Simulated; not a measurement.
Reaction (formal hydrolysis of the Si–B bond): `CB[SiH](C)S` + H₂O → `C[SiH](O)S` + `BC`

Isolated molecules relaxed with PBE0-D4/def2-TZVP; ΔE leaves out vibrations. CBS: MP2 limit from def2 TZ/QZ plus the TZ coupled-cluster correction, frozen cores. This one scheme is used for every species. Functionals use def2-TZVPP. HSE06 is defined as in plane-wave codes. Each species was taken in one conformer, which may not be the lowest. Close contacts that the SMILES don't draw, and that count in the energies: S···B 2.12 Å in `CB[SiH](C)S`.

```json
{"level": "LDA (SPW92)", "ΔE (kcal/mol)": "-18.8"}
{"level": "r2SCAN", "ΔE (kcal/mol)": "-28.3"}
{"level": "HSE06", "ΔE (kcal/mol)": "-25.9"}
{"level": "BHLYP", "ΔE (kcal/mol)": "-38.4"}
{"level": "RPA@PBE/def2-TZVPP", "ΔE (kcal/mol)": "-28.9"}
{"level": "MP2/def2-SVP", "ΔE (kcal/mol)": "-26.8"}
{"level": "MP2/def2-QZVPP", "ΔE (kcal/mol)": "-29.0"}
{"level": "SCS-MP2/def2-QZVPP", "ΔE (kcal/mol)": "-32.6"}
```

Question: What does CCSD(T)/CBS give? (An estimate is asked.)

Answer: The calculation gave: -29.4 kcal/mol. The listed levels differ from it by 10.6, 1.1, 3.5, -9.0, 0.5, 2.6, 0.4, -3.2 kcal/mol.

Largest T1 diagnostic among the species: 0.011.

The D4 term adds +2.8 kcal/mol with B3LYP and +1.6 kcal/mol with PBE0; it sums over pairs of atoms, weighted by their polarisabilities, and B3LYP, whose exchange is more repulsive, gets the larger term. From PBE to PBE0 (25 % exact exchange), in def2-TZVPP and without D4, ΔE moves by −3.3 kcal/mol. In def2-TZVPP, CCSD(T) changes the Hartree–Fock value by +18.8 kcal/mol (the triples alone add +2.9 kcal/mol) and MP2 changes it by +19.4 kcal/mol.

CCSD(T)/CBS has its own doubt, a few kJ/mol and more with outer-core shells, so smaller differences from it don't rank the levels.

B3LYP here is the variant with VWN-RPA as its local correlation; programs differ in this.

Wall times of runs on species here (3 to 14 atoms): CCSD(T)/def2-SVP single point (4 runs), 0.15 to 9 s each on 2 to 4 threads; CCSD(T)/def2-QZVPP single point (2 runs), 1.4 to 6.5 s each on 2 threads, plus one NVIDIA H100 GPU for one of the runs; MP2/def2-QZVPP single point (2 runs), 24 to 37 s each on 2 to 4 threads; PBE0-D4/def2-TZVP vibrational analysis (4 runs), 0.8 s to 3.9 min each on 2 to 4 threads. The processor was Arm Neoverse V2 (where recorded). Some hosts and some GPUs were shared, so the times are rough. The program was a development build.
